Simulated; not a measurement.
Gas-phase electronic energies from the program, PBE0-D4/def2-TZVP geometries. CBS: MP2 limit from def2 TZ/QZ plus the TZ coupled-cluster correction, frozen cores. Functionals use def2-TZVPP. For Se outer-core shells are correlated without core-valence functions, which leaves a few kJ/mol of doubt a bond. Scalar relativity is left out up to krypton. One conformer a species, not always the lowest.

Consider the redistribution: `CCB[SeH]` + `CO[SiH2]SC` → `CO[SiH2][SeH]` + `CCBSC`.

| level | ΔE (kJ/mol) |
| --- | --- |
| r2SCAN | -6.4 |
| CCSD(T)/def2-TZVPP | -2.9 |

**Question.** What does CCSD(T)/CBS give? (Best estimate.)

**Answer.** The calculation gave: -3.7 kJ/mol. The listed levels differ from it by -2.7, 0.8 kJ/mol.

Largest T1 diagnostic among the species: 0.012.

CCSD(T)/CBS has its own doubt, a few kJ/mol and more with outer-core shells, so smaller differences from it don't rank the levels.

Wall times of runs on species here: CCSD(T)/def2-TZVPP single point (4 runs), 20 s to 4.7 min each. They ran on 2 to 4 threads of AMD EPYC 7R13 or Arm Neoverse V1, plus one NVIDIA H100 GPU for one of the runs. Shared hosts and GPUs; development build.
